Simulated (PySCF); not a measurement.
H₄OSi, SMILES O[SiH3]. Atoms are numbered in the order given.

```xyz
6

Si    -0.0090     0.5330     0.0000
O      0.1123    -1.1153     0.0000
H     -0.7277     1.0286     1.2003
H     -0.7277     1.0286    -1.2003
H      1.3776     1.0383     0.0000
H     -0.6945    -1.6354     0.0000
```

Coordinates come from a B3LYP-D3(BJ)/def2-TZVP optimisation.

Computed with HF/def2-TZVPD (PySCF).

Mulliken values depend strongly on the basis, most of all with diffuse functions as here. Atomic charges (e):

```json
[
 {"atom": "Si1", "IAO": "1.09", "Mulliken": "0.42", "meta-Löwdin": "…"},
 {"atom": "O2", "IAO": "-0.86", "Mulliken": "-0.57", "meta-Löwdin": "…"},
 {"atom": "H3", "IAO": "-0.21", "Mulliken": "-0.06", "meta-Löwdin": "…"},
 {"atom": "H4", "IAO": "-0.21", "Mulliken": "-0.06", "meta-Löwdin": "…"},
 {"atom": "H5", "IAO": "-0.19", "Mulliken": "-0.06", "meta-Löwdin": "…"},
 {"atom": "H6", "IAO": "0.37", "Mulliken": "0.33", "meta-Löwdin": "…"}
]
```

**Question.** Complete the blanks. (Estimate from the structure and the level; the computed values follow.)

**Answer.** 
- Si1, meta-Löwdin: 0.95
- O2, meta-Löwdin: -0.81
- H3, meta-Löwdin: -0.17
- H4, meta-Löwdin: -0.17
- H5, meta-Löwdin: -0.15
- H6, meta-Löwdin: 0.35
